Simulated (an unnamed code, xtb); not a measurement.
Stretching the Cd1–H2 bond in CdH4Si (SMILES [SiH3][CdH]) (multiplicity 1 held, fragments rigid). Energies count from the point at 1.699 Å.
Geometry at that point (charge 0, multiplicity 1):
```xyz
6

Cd    -0.56643    -0.31054    -0.07978
H     -2.04530    -1.12132    -0.28806
Si     1.63488     0.89631     0.23025
H      2.24914     0.59380     1.54999
H      1.47089     2.37203     0.15366
H      2.62571     0.51316    -0.80993
```

```tsv
level	energy at R = 5.438 Å (kcal/mol)	cost
GFN2-xTB	79.60	-
R-HF/def2-SVP	132.85	-
U-HF/def2-SVP	51.69	-
R-MP2/def2-SVP	102.50	-
U-MP2/def2-SVP	65.59	-
R-SCS-MP2/def2-SVP	95.17	-
U-SCS-MP2/def2-SVP	67.44	-
R-CCSD/def2-SVP	77.54	-
R-CCSD(T)/def2-SVP	52.96	-
U-CCSD(T)/def2-SVP	67.94	-
CASSCF(2,2)/def2-SVP	62.68	-
SC-NEVPT2 on CASSCF(2,2)/def2-SVP	66.25	×1
FIC-MRCISD on CASSCF(2,2)/def2-SVP	68.35	-
FIC-MRCISD+Q on CASSCF(2,2)/def2-SVP	68.86	×1
```

The rows run from 51.69 (U-HF/def2-SVP) to 132.85 kcal/mol (R-HF/def2-SVP). In def2-SVP the value moves R-HF 132.85, R-MP2 102.50, R-CCSD 77.54, R-CCSD(T) 52.96, a shift of -79.89 from R-HF to R-CCSD(T). At this distance coupled cluster on a closed-shell reference breaks down: R-CCSD ends too high and R-CCSD(T) falls too low (FIC-MRCISD+Q gives 68.86, U-CCSD(T) 67.94), so both values show a failure of the method and not the bond's true energy.

Restricted levels (R-, RO-) in cc, def2 and unpolarised 6-31G sets keep to the state of the molecule at rest. U- levels take the lowest unrestricted solution at each point, which mixes spins at long bonds. Active spaces are followed from a long bond inwards. Levels need not reach the same state.

Correlated levels freeze the cores.

Doubts at one or more of the structures used: a restricted determinant that unrestricted orbitals would lower (R-HF/def2-SVP, R-MP2/def2-SVP, R-SCS-MP2/def2-SVP, R-CCSD/def2-SVP, R-CCSD(T)/def2-SVP); a spin-contaminated determinant (U-HF/def2-SVP, U-MP2/def2-SVP, U-SCS-MP2/def2-SVP, U-CCSD(T)/def2-SVP); other coupled-cluster roots lie near (R-CCSD/def2-SVP, R-CCSD(T)/def2-SVP); T1 above 0.05 (R-CCSD/def2-SVP, R-CCSD(T)/def2-SVP).

Programs: unnamed code (Gaussian basis) for Hartree–Fock, density functionals and correlated methods; xtb for the GFN methods. Each number belongs to the level named beside it. In def2 rows elements past Kr take small-core potentials, without spin–orbit coupling. The GFN methods have no spin term and hold the electronic entropy of 300 K.

Costs are rough ratios of core time to FIC-NEVPT4(SD) on CASSCF(2,2)/def2-SVP (about 3 s over the structures, on one shared machine); a dash marks a level with no comparable run of its own.

The unnamed code is a quantum-chemistry and plane-wave program.
